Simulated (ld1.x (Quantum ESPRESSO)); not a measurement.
# Ho: RRKJ pseudisation with PBE, scalar-relativistic reference atom.

Input for ld1.x (Quantum ESPRESSO) 7.5:

```
&input
   title='Ho', zed=67., rel=1, dft='PBE', iswitch=3,
   config='[Xe] 4f10 5d1 6s2 6p0',
   nld=4, rlderiv=2.70, eminld=-4.0, emaxld=5.0, deld=0.02
 /
 &inputp
   pseudotype=2, tm=.false., lloc=-1, rcloc=1.60,
   nlcc=.false.,
   file_pseudopw='Ho.UPF', file_wfcaegen='ae.wfc', file_wfcncgen='nc.wfc', file_beta='beta', file_chi='chi'
 /
4
6S  1  0   2.00   0.00  2.50  2.50  0.0
5P  2  1   6.00   0.00  1.95  1.95  0.0
5D  3  2   1.00   0.00  2.50  2.50  0.0
4F  4  3  10.00   0.00  0.55  0.55  0.0
 &test
   configts(1)='4f10 5p6 5d1 6s2 6p0'
 /
```

Command:

```bash
ld1.x < Ho.in > Ho.out
```

Output (shortened: banner, matrices, multipoles, cross overlaps and the repeated all-electron block are left out):

```
[... start of the log left out ...]
     s(1S/1S) =  1.000000  <r> =   0.0207  <r2> =    0.0006  r(max) =   0.0132
     s(2S/2S) =  1.000000  <r> =   0.0881  <r2> =    0.0092  r(max) =   0.0749
     s(2P/2P) =  1.000000  <r> =   0.0781  <r2> =    0.0074  r(max) =   0.0605
     s(3S/3S) =  1.000000  <r> =   0.2299  <r2> =    0.0604  r(max) =   0.2113
     s(3P/3P) =  1.000000  <r> =   0.2289  <r2> =    0.0607  r(max) =   0.2086
     s(4S/4S) =  1.000000  <r> =   0.5183  <r2> =    0.3032  r(max) =   0.4821
     s(4P/4P) =  1.000000  <r> =   0.5493  <r2> =    0.3432  r(max) =   0.5068
     s(3D/3D) =  1.000000  <r> =   0.2079  <r2> =    0.0507  r(max) =   0.1687
     s(5S/5S) =  1.000000  <r> =   1.2584  <r2> =    1.7826  r(max) =   1.1278
     s(5P/5P) =  1.000000  <r> =   1.4840  <r2> =    2.5069  r(max) =   1.2780
     s(4D/4D) =  1.000000  <r> =   0.5944  <r2> =    0.4100  r(max) =   0.5196
     s(4F/4F) =  1.000000  <r> =   0.7963  <r2> =    0.8399  r(max) =   0.5196
     s(5D/5D) =  1.000000  <r> =   2.8611  <r2> =   10.3177  r(max) =   1.9066
     s(6S/6S) =  1.000000  <r> =   3.8367  <r2> =   16.7709  r(max) =   3.2635
     s(6P/6P) =  1.000000  <r> =   5.5284  <r2> =   35.4447  r(max) =   4.4607

     ------------------------ End of All-electron run ------------------------

     --------------------- Generating NC pseudopotential ---------------------

      Generating local potential from pseudized AE potential:
      Matching radius rcloc =   1.6000

      Local pseudo, rcloc= 1.600 Estimated cut-off energy=     9.76 Ry
     Message from routine compute phi:
     negative determinant

      ld=   0.492965 f2ae  0.455398 faenor  0.142472
           0        1266        1265   99.018567257878956

 %%%%%%%%%%%%%%%%%%%%%%%%%%%%%%%%%%%%%%%%%%%%%%%%%%%%%%%%%%%%%%%%%%%%%%%%%%%%%%
     Error in routine compute_chi (1):
     n is too large
 %%%%%%%%%%%%%%%%%%%%%%%%%%%%%%%%%%%%%%%%%%%%%%%%%%%%%%%%%%%%%%%%%%%%%%%%%%%%%%

     stopping ...
```

The run stopped because the Bessel-function wave could not be built (negative determinant in compute_phi), and the routine for χ then failed on it.

The run took about 0.16 s on one core of a shared server CPU.
